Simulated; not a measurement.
Relaxation of a periodic cell of 21 atoms, H₁₄SO₆ (contents 6 H2O + 1 SH2, density as packed 0.89 g/cm³ with natural masses), to a largest force component of 0.3 eV/Å in at most 15 steps.

Theory: DFT PBE-D3(BJ), scalar-relativistic, plane waves, PAW. Settings: accuracy low, cutoff 420 eV, k mesh 1x1x1, fermi-dirac smearing 0.02 eV, no spin polarisation.

```xyz
21
Lattice="6.4151 0.0000 0.0000 0.0000 6.4151 0.0000 0.0000 0.0000 6.4151" Properties=species:S:1:pos:R:3
O 6.028 1.120 3.274
H 6.104 1.951 2.782
H 5.735 0.479 2.608
O 2.051 5.481 5.534
H 2.586 5.228 4.768
H 2.337 6.386 5.730
O 4.388 3.537 4.135
H 4.416 2.591 4.341
H 5.103 3.659 3.493
O 4.419 2.475 0.527
H 5.127 2.459 -0.133
H 4.845 2.830 1.321
O 1.917 5.466 1.465
H 1.552 4.678 1.035
H 2.178 5.152 2.344
O 0.728 3.326 4.500
H 0.177 3.958 4.984
H 0.279 2.478 4.628
S 2.584 1.656 2.857
H 3.916 1.597 2.988
H 2.364 1.230 4.108
```

Problem. Where does it end, and by what steps?

Solution. The run ended unconverged. Limits of this set-up: coarse k mesh, low accuracy level. After 14 steps the energy has fallen by 3.521 eV; O13 moved furthest, 1.62 Å.

```json
{"step": "0", "energy less start (eV)": "0.0000", "largest force component (eV/Å)": "1.257", "accepted": "yes"}
{"step": "1", "energy less start (eV)": "-0.6418", "largest force component (eV/Å)": "1.930", "accepted": "yes"}
{"step": "2", "energy less start (eV)": "-1.0882", "largest force component (eV/Å)": "1.877", "accepted": "yes"}
{"step": "3", "energy less start (eV)": "-1.5073", "largest force component (eV/Å)": "1.693", "accepted": "yes"}
{"step": "4", "energy less start (eV)": "-1.8623", "largest force component (eV/Å)": "1.387", "accepted": "yes"}
{"step": "5", "energy less start (eV)": "-2.1910", "largest force component (eV/Å)": "1.409", "accepted": "yes"}
{"step": "6", "energy less start (eV)": "-2.4614", "largest force component (eV/Å)": "1.699", "accepted": "yes"}
{"step": "7", "energy less start (eV)": "-2.7109", "largest force component (eV/Å)": "1.128", "accepted": "yes"}
{"step": "8", "energy less start (eV)": "-2.8229", "largest force component (eV/Å)": "1.949", "accepted": "yes"}
{"step": "9", "energy less start (eV)": "-3.0605", "largest force component (eV/Å)": "0.995", "accepted": "yes"}
{"step": "10", "energy less start (eV)": "-3.1687", "largest force component (eV/Å)": "0.910", "accepted": "yes"}
{"step": "11", "energy less start (eV)": "-3.2724", "largest force component (eV/Å)": "0.804", "accepted": "yes"}
{"step": "12", "energy less start (eV)": "-3.3480", "largest force component (eV/Å)": "0.783", "accepted": "yes"}
{"step": "13", "energy less start (eV)": "-3.4555", "largest force component (eV/Å)": "0.827", "accepted": "yes"}
{"step": "14", "energy less start (eV)": "-3.5205", "largest force component (eV/Å)": "0.714", "accepted": "yes"}
```

```xyz
21
Lattice="6.4151 0.0000 0.0000 0.0000 6.4151 0.0000 0.0000 0.0000 6.4151" Properties=species:S:1:pos:R:3
O 5.814 0.324 3.092
H 6.355 1.133 2.930
H 6.213 -0.351 2.485
O 2.222 5.413 5.955
H 3.029 5.077 5.486
H 2.376 6.370 6.089
O 4.143 4.122 4.538
H 3.793 3.513 3.839
H 5.090 4.236 4.316
O 5.335 2.686 0.271
H 4.711 3.165 -0.345
H 5.768 3.415 0.768
O 0.539 4.624 1.622
H 1.265 4.846 0.983
H 0.964 4.112 2.336
O 0.578 3.400 4.459
H 1.021 4.162 4.906
H 0.066 2.959 5.213
S 3.019 1.958 2.379
H 4.133 1.172 2.525
H 2.395 1.402 3.444
```

The run took 19 s on 1 thread of Arm Neoverse V2, with other jobs on the host, peak memory 0.33 GiB.
